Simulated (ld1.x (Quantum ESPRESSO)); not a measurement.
**BP86 ultrasoft dataset for vanadium (V), scalar-relativistic all-electron reference.**

| Property | Result |
| --- | --- |
| Element | vanadium (V) |
| Generator | ld1.x (Quantum ESPRESSO) 7.5 |
| Type | ultrasoft |
| Functional | BP86 |
| Relativity | scalar-relativistic |
| Frozen core | [Ne] |
| Valence charge | 13 |
| Reference configuration | 3s2 3p6 3d3 4s2 4p0 |
| Partial waves | 3s (bound): rcut 1.30, rcutus 1.60 bohr; 4s (bound): rcut 1.30, rcutus 1.60 bohr; 3p (bound): rcut 1.40, rcutus 1.70 bohr; 4p (bound, empty): rcut 1.40, rcutus 1.70 bohr; 3d (bound): rcut 1.70, rcutus 2.15 bohr; 3d channel at 4.65 Ry: rcut 1.70, rcutus 2.15 bohr |
| Local potential | all-electron potential smoothed inside 1.60 bohr (lloc = -1) |
| Core correction | Bessel-smoothed model core inside 0.95 bohr |
| Augmentation charge | built from norm-conserving waves at rcut, not smoothed further |

Calculated quality:

| Item | Value |
| --- | --- |
| Largest excitation error | +3271 meV (all-electron minus pseudo) for 3s2 3p6 3d3 4s0 4p0, out of 7 test configurations |
| Lowest eigenvalue of the overlap operator | 0.11 (s channel) |

A Bessel basis up to 400 Ry misses an occupied level by 1.64 Ry, so cutoffs and ghosts were not judged. The potential misses its own reference levels by up to 1.6 eV, so it is not fit for use.

Generation and tests took about 4.1 s on one core of a shared server CPU.
